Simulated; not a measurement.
Correlation energies from several functionals, in hartree. Species: Am+ [Rn] 5f7 7s1; Mg5+ [He] 2s2 2p3. Method: non-relativistic Kohn-Sham, LDA (Slater exchange, Perdew-Wang correlation), spin-polarised, spherical densities, point nucleus; computed with a radial shooting solver on a logarithmic mesh with Libxc functionals. Every spin shell is full or empty, so the densities are truly spherical. Functionals are evaluated on that one density, not self-consistently.

functional	Am+	Mg5+
PW92	-9.9796	-0.54952
VWN5	-10.019	-0.55261
PZ	-9.9831	-0.53950
Wigner	-4.9854	-0.28566
Chachiyo	-9.8690	-0.53178
PBEsol	-6.6384	-0.25019
LYP	-5.1321	-0.23956
P86	-6.6701	-0.23737
PW91	-6.3721	-0.23617
TPSS	-5.9445	-0.21116
SCAN	-6.0148	-0.20897
r2SCAN	-6.0262	-0.21062
B95	-7.4332	-0.25388
Tao-Mo	-5.8336	-0.17907

Of two timed runs behind this, the shorter took 0.14 s of wall time and the longer 0.48 s, on one thread (processor not recorded).
